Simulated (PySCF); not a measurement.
**Computed properties of Al2(mu-OMe)2(F)4 (C₂H₆Al₂F₄O₂), SMILES C[O][Al]([F])[F].C[O][Al]([F])[F] (of the two monomers; the molecule is their bridged dimer), neutral, multiplicity 1**

Al2(mu-OMe)2(F)4 (C2H6Al2F4O2), SMILES C[O][Al]([F])[F].[Al]([F])([O]C)[F] (of the two monomers; the molecule is their bridged dimer), neutral, multiplicity 1. The structure is a stationary point at B3LYP-D3(BJ)/def2-SVP. The isomer is the one that the SMILES or the coordinates give; other isomers of the formula were not compared. One conformer was computed; it need not be the lowest. All values are computed for the isolated molecule unless a solvent is named; none is compared with measurement here.

**Structure.** The optimised structure has C2h symmetry. All 42 harmonic modes at B3LYP-D3(BJ)/def2-SVP (PySCF) are real, so it is a minimum.

**Vibrations.** The strongest infrared lines (harmonic, unscaled, degenerate partners summed) lie at 1088 cm⁻¹ (628 km/mol, O 54 %, C 42 %), 818 cm⁻¹ (393 km/mol, F 46 %, Al 44 %, O 9 %), 948 cm⁻¹ (247 km/mol, Al 54 %, F 46 %). The softest mode is at 54 cm⁻¹ and the zero-point energy is 61.8 kcal/mol.

**Electronic structure.** PBE0/def2-SVP (PySCF) places the frontier levels at -9.79 and -0.28 eV, a gap of 9.51 eV, and gives a dipole moment of 0.00 D and a mean polarisability of 55.8 bohr³. PBE/def2-SVP (PySCF) at the same geometry gives -8.00 and -1.17 eV, so its gap is 2.68 eV narrower. An orbital gap is neither the optical nor the fundamental gap.

**Excitations.** TDDFT-PBE0/def2-SVP (PySCF) has S1 at 8.13 eV (152 nm, f = 0.000, dark); the most intense of the 10 singlets computed lies at 9.23 eV (f = 0.03). T1 (TDA) is at 7.87 eV. TDDFT-PBE/def2-SVP (PySCF) puts S1 at 6.89 eV. No vertical singlet excitation falls in the visible range (under 3.1 eV).

**NMR.** GIAO shifts at PBE0/pcSseg-1 (PySCF) (non-relativistic, atoms alike by connectivity averaged): ¹³C at 57.7 ppm against TMS; ¹H at 4.1 ppm against TMS; ¹⁹F at -223.4 ppm against CFCl3.
